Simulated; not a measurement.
Values are calculated unless marked as measured or tabulated.
Neutral hassium, 108 electrons, occupied as [Rn] 5f14 6d6 7s2.

Code: a radial shooting solver on a logarithmic mesh with Libxc functionals. Model: scalar-relativistic Kohn-Sham, PBE, spin-polarised, spherical densities, point nucleus; open shells are filled with parallel spins first (spin-orbit coupling, left out, can overturn this in heavy ions).

Energy parts (eV):
part                       energy
total                 -1159886.52
kinetic                1509521.34
electron-nucleus      -3069559.12
Hartree                 417507.57
exchange-correlation    -17356.30

Orbitals (lengths in bohr, moments of r in powers of bohr):
orbital,occ.,eigenvalue (eV),<r^2>,<r^4>
1s up,1,-175161.5,0.0001580,7.694e-08
1s down,1,-175161.5,0.0001580,7.694e-08
2s up,1,-35029.73,0.002312,9.620e-06
2s down,1,-35029.63,0.002312,9.620e-06
2p up,3,-26822.24,0.002341,0.00001108
2p down,3,-26822.15,0.002341,0.00001108
3s up,1,-9281.609,0.01500,0.0003417
3s down,1,-9281.575,0.01500,0.0003417
3p up,3,-7083.665,0.01764,0.0004875
3p down,3,-7083.631,0.01764,0.0004875
3d up,5,-5677.458,0.01498,0.0003892
3d down,5,-5677.391,0.01498,0.0003892
4s up,1,-2590.113,0.06728,0.006448
4s down,1,-2590.033,0.06728,0.006448
4p up,3,-1879.555,0.08398,0.01019
4p down,3,-1879.486,0.08398,0.01019
4d up,5,-1343.864,0.09056,0.01241
4d down,5,-1343.780,0.09056,0.01241
4f up,7,-831.2358,0.08289,0.01163
4f down,7,-831.1554,0.08288,0.01163
5s up,1,-642.0823,0.2641,0.09678
5s down,1,-641.8872,0.2641,0.09680
5p up,3,-409.1169,0.3521,0.1749
5p down,3,-408.9507,0.3521,0.1748
5d up,5,-217.9685,0.4599,0.3124
5d down,5,-217.8090,0.4595,0.3115
5f up,7,-42.8400,0.7607,1.035
5f down,7,-42.4393,0.7506,0.9978
6s up,1,-105.7523,1.168,1.935
6s down,1,-104.9136,1.157,1.895
6p up,3,-47.6725,1.895,5.318
6p down,3,-46.0012,1.868,5.179
6d up,5,-5.9433,5.036,48.49
6d down,1,-3.8255,5.633,67.82
7s up,1,-8.4312,8.407,111.3
7s down,1,-6.7391,9.300,141.4

The highest occupied level is 6d down at -3.825 eV. Spin moment in Bohr magnetons: 4. The density falls to 0.001 e/bohr^3 at r = 4.61 bohr. Summed over all electrons, <r^2> = 82.96 bohr^2, which gives a Langevin (diamagnetic) susceptibility term of -65.7 x 10^-6 cm^3/mol.

Time and hardware: the run behind this took 0.41 s of wall time on one thread of Arm Neoverse V2. The host was shared, so the time is rough.
